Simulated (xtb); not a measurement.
xtb input (GFN1-xTB):

```bash
xtb mol.xyz --gfn 1 --opt tight --chrg 0 --uhf 0
```
mol.xyz:
```
3

Be     0.00000000     0.00000000     0.00000000
Cl    -0.00000000    -0.00000000    -1.80410498
Cl     0.00000000     0.00000000     1.80410498
```

Output:

```
           -------------------------------------------------
          |                Calculation Setup                |
           -------------------------------------------------

           -------------------------------------------------
          |                 G F N 1 - x T B                 |
           -------------------------------------------------

        Reference                      10.1021/acs.jctc.7b00118
      * Hamiltonian:
        H0-scaling (s, p, d)           1.850000    2.250000    2.000000
        zeta-weighting                 0.000000
      * Dispersion:
        s8                             2.400000
        a1                             0.630000
        a2                             5.000000
        s9                             0.000000
      * Repulsion:
        kExp                           1.500000
        rExp                           1.000000
      * Coulomb:
        alpha                          2.000000
        third order                    atomic
        anisotropic                    false
      * Halogen bond correction:
        rad-scale                      1.300000
        damping                        0.440000

          ...................................................
          :                      SETUP                      :
          :.................................................:
          :  # basis functions                  24          :
          :  # atomic orbitals                  22          :
          :  # shells                            8          :
          :  # electrons                        16          :
          :  # halogen bonds                     0          :
          :  max. iterations                   250          :
          :  Hamiltonian                  GFN1-xTB          :
          :  restarted?                      false          :
          :  GBSA solvation                  false          :
          :  PC potential                    false          :
          :  electronic temp.          300.0000000     K    :
          :  accuracy                    1.0000000          :
          :  -> integral cutoff          0.2500000E+02      :
          :  -> integral neglect         0.1000000E-07      :
          :  -> SCF convergence          0.1000000E-05 Eh   :
          :  -> wf. convergence          0.2000000E-04 e    :
          :  Broyden damping             0.4000000          :
          :  net charge                          0          :
          :  unpaired electrons                  0          :
          ...................................................

 iter      E             dE          RMSdq      gap      omega  full diag
   1     -9.3885057 -0.938851E+01  0.824E+00    6.91       0.0  T
   2     -9.3926171 -0.411143E-02  0.477E+00    7.29       1.0  T
   3     -9.3926256 -0.848822E-05  0.589E-01    7.29       1.0  T
   4     -9.3926290 -0.335223E-05  0.124E-02    7.28       4.6  T
   5     -9.3926290 -0.159757E-08  0.376E-03    7.28      15.3  T
   6     -9.3926290 -0.120442E-09  0.586E-06    7.28    9856.8  T
   7     -9.3926290 -0.532907E-13  0.480E-08    7.28  100000.0  T
[...]
 classical contributions        ...        0 min,  0.000 sec (  0.154%)
 integral evaluation            ...        0 min,  0.001 sec ( 34.813%)
 iterations                     ...        0 min,  0.000 sec ( 13.267%)
 molecular gradient             ...        0 min,  0.001 sec ( 46.633%)
 printout                       ...        0 min,  0.000 sec (  2.619%)

         :::::::::::::::::::::::::::::::::::::::::::::::::::::
         ::                     SUMMARY                     ::
         :::::::::::::::::::::::::::::::::::::::::::::::::::::
         :: total energy              -9.354249669888 Eh    ::
         :: gradient norm              0.000085901080 Eh/a0 ::
         :: HOMO-LUMO gap              7.172663211355 eV    ::
         ::.................................................::
         :: SCC energy                -9.389054933185 Eh    ::
         :: -> electrostatic           0.013625330906 Eh    ::
         :: repulsion energy           0.035648917702 Eh    ::
         :: dispersion energy         -0.000843654405 Eh    ::
         :: halogen bond corr.         0.000000000000 Eh    ::
         :: add. restraining           0.000000000000 Eh    ::
         :: total charge               0.000000000000 e     ::
         :::::::::::::::::::::::::::::::::::::::::::::::::::::

           -------------------------------------------------
          |                Property Printout                |
           -------------------------------------------------

    * Orbital Energies and Occupations

         #    Occupation            Energy/Eh            Energy/eV
      -------------------------------------------------------------
         1        2.0000           -0.9129759             -24.8433
         2        2.0000           -0.9039588             -24.5980
         3        2.0000           -0.5130756             -13.9615
         4        2.0000           -0.5007945             -13.6273
         5        2.0000           -0.4995992             -13.5948
         6        2.0000           -0.4995992             -13.5948
         7        2.0000           -0.4785254             -13.0213
         8        2.0000           -0.4785254             -13.0213 (HOMO)
         9                         -0.2149349              -5.8487 (LUMO)
        10                         -0.2149349              -5.8487
        11                         -0.1945831              -5.2949
        12                         -0.0553411              -1.5059
        13                         -0.0429571              -1.1689
        14                         -0.0429571              -1.1689
        15                         -0.0428182              -1.1651
        16                         -0.0428182              -1.1651
        17                         -0.0421880              -1.1480
        18                         -0.0421880              -1.1480
        19                         -0.0245951              -0.6693
       ...                                ...                  ...
        22                          0.5977758              16.2663
      -------------------------------------------------------------
                  HL-Gap            0.2635905 Eh            7.1727 eV
             Fermi-level           -0.3467302 Eh           -9.4350 eV

  Mulliken/CM5 charges         n(s)   n(p)   n(d)
     1Be    0.61228  0.84898   0.434  0.954  0.000
     2Cl   -0.30614 -0.42449   1.928  5.383 -0.005
     3Cl   -0.30614 -0.42449   1.928  5.383 -0.005

Wiberg/Mayer (AO) data.
largest (>0.10) Wiberg bond orders for each atom

 ---------------------------------------------------------------------------
     #   Z sym  total        # sym  WBO       # sym  WBO       # sym  WBO
 ---------------------------------------------------------------------------
     1   4 Be   2.278 --     2 Cl   1.139     3 Cl   1.139
     2  17 Cl   1.179 --     1 Be   1.139
     3  17 Cl   1.179 --     1 Be   1.139
 ---------------------------------------------------------------------------

Topologies differ in total number of bonds
Writing topology from bond orders to xtbtopo.mol

 dipole moment from electron density (au)
     X       Y       Z
   0.0000   0.0000  -0.0000  total (Debye):    0.000

           -------------------------------------------------
          |                Geometry Summary                 |
Note: The following floating-point exceptions are signalling: IEEE_UNDERFLOW_FLAG IEEE_DENORMAL
normal termination of xtb
           -------------------------------------------------

      molecular mass/u    :       79.9180582
   center of mass at/Å    :        0.0000000       0.0000000       0.0000000
  moments of inertia/u·Å² :        0.3176558E-34   0.2348472E+03   0.2348472E+03
rotational constants/cm⁻¹ :        0.5306887E+36   0.7178127E-01   0.7178127E-01

 * 2 selected distances

     #   Z          #   Z                                           value/Å
     1   4 Be       2  17 Cl                                      1.8199171 (max)
     1   4 Be       3  17 Cl                                      1.8199171

 * 1 distinct bonds (by element types)

   Z      Z             #   av. dist./Å        max./Å        min./Å
   4 Be  17 Cl          2     1.8199171     1.8199171     1.8199171

optimized geometry written to: xtbopt.xyz

           -------------------------------------------------
          | TOTAL ENERGY               -9.354249669888 Eh   |
          | GRADIENT NORM               0.000085901080 Eh/α |
          | HOMO-LUMO GAP               7.172663211355 eV   |
           -------------------------------------------------

------------------------------------------------------------------------
------------------------------------------------------------------------
 total:
 SCF:
 ANC optimizer:
```
